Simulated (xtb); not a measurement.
C$_{2}$H$_{5}$O (SMILES C[CH-]O), charge -1, singlet, geometry from GFN2-xTB.

The xtb input:
```
$ xtb mol.xyz --gfn 1 --chrg -1 --json

# file mol.xyz
8

C      1.11701280    -0.45538201     0.16584940
C      0.08054857     0.68537464     0.06351505
O     -1.26679294     0.00053142    -0.21741353
H     -1.54067912    -0.29799928     0.65522787
H      0.27418481     1.16455386    -0.94448532
H      2.12245125    -0.01877928     0.23543440
H      0.95379974    -1.03911597     1.08571755
H      1.13921864    -1.19286638    -0.66877288
```

Q: What does this run give for the partial charges in atom order, HOMO-LUMO gap, total energy?

A: 
```yaml
partial_charges_in_atom_order: C1 -0.06, C2 -0.26, O3 -0.64, H4 0.24, H5 -0.09, H6 -0.07, H7 -0.07, H8 -0.05
HOMO-LUMO gap: 4.55 eV
total_energy: -11.7354 Eh
```
